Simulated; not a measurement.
Gas-phase electronic energies from the program, PBE0-D4/def2-TZVP geometries. CCSD(T)/CBS is the MP2 limit (def2-TZVPP, def2-QZVPP) plus CCSD(T) − MP2 in def2-TZVPP, frozen cores. Each species was taken in one conformer, which may not be the lowest.

`BB(C)Cl` + `[NH2][Al]([OH])[SiH3]` → `C[O][Al]([NH2])[SiH3]` + `BBCl`  (substitution at a C–B bond)

```csv
species,CCSD/def2-TZVPP energy (Eh)
`BB(C)Cl`,-550.31881
`[NH2][Al]([OH])[SiH3]`,-664.53727
`C[O][Al]([NH2])[SiH3]`,-703.74769
`BBCl`,-511.06676
```

Task: Work out ΔE.

Result: ΔE = (-703.74769) + (-511.06676) − (-550.31881) − (-664.53727) = 0.04163 Eh = +26.1 kcal/mol. CCSD(T)/CBS gives +27.5 kcal/mol.

Largest T1 diagnostic among the species: 0.013.

In def2-TZVPP, CCSD(T) changes the Hartree–Fock value by +3.7 kcal/mol (the triples alone add +0.4 kcal/mol) and MP2 changes it by +5.5 kcal/mol.

Wall-clock times of runs on species here: PBE0-D4/def2-TZVP vibrational analysis (3 runs), 34 s to 2.8 min each. They ran on 2 threads of Arm Neoverse V1. Shared hosts; development build.
